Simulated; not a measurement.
PBE against CCSD(T) for TlCl. Each level is taken at its own relaxed geometries (where no basis is named, def2-TZVP with def2 ECPs; correlated levels with the program's default frozen cores; DFT functionals carry a dispersion term only where D3 is named).

The structure compared is the lowest at CCSD(T) among those that both levels reach and that pass the checks made (modes over 15 cm⁻¹, clear bonding, no singlet with degenerate open orbitals and, where defined, T1 under 0.022 for singlets or 0.03 for open shells and <S²> within 0.1 of the pure value). Its geometry at CCSD(T):

```xyz
2

Tl    -0.7705    -0.6732    -0.7269
Cl     0.7705     0.6732     0.7269
```
Charge 0, spin multiplicity 1.

| quantity | PBE | r2SCAN | B3LYP (VWN5) | PBE0 | CCSD(T) | PBE − CCSD(T) |
|---|---|---|---|---|---|---|
| mean Cl–Tl bond of the singlet (Å) | 2.523 | 2.505 | 2.534 | 2.502 | 2.510 | +0.013 |
| highest mode of the singlet (cm⁻¹) | 271 | 281 | 269 | 280 | 284 | -12 |

Singlets are unrestricted at PBE, r2SCAN, B3LYP (VWN5), PBE0, CCSD(T). CCSD(T) started from a stationary point reached with PBE0/def2-TZVP with def2 ECPs. Multiplicity 3 is left out (unconverged or unlike at the two levels, or too high above the lowest end found). Multiplicity 5 is left out (unconverged or unlike at the two levels, or too high above the lowest end found). 

CCSD(T) is a level with limits of its own, so these are differences from it and not errors. Differences are taken before rounding.
Spin–orbit coupling is left out, which matters for heavy atoms.
CCSD(T): Frozen orbitals beyond the core potentials: 9.
Bonds are judged by distance (1.2 times the sum of covalent radii, 1.32 for bridging hydrogen, 1.5 where pieces are held stiffly; atoms across a flat four-ring of two O, N, S or halogen bridges, and doubly bridged s-block atoms, are not joined).
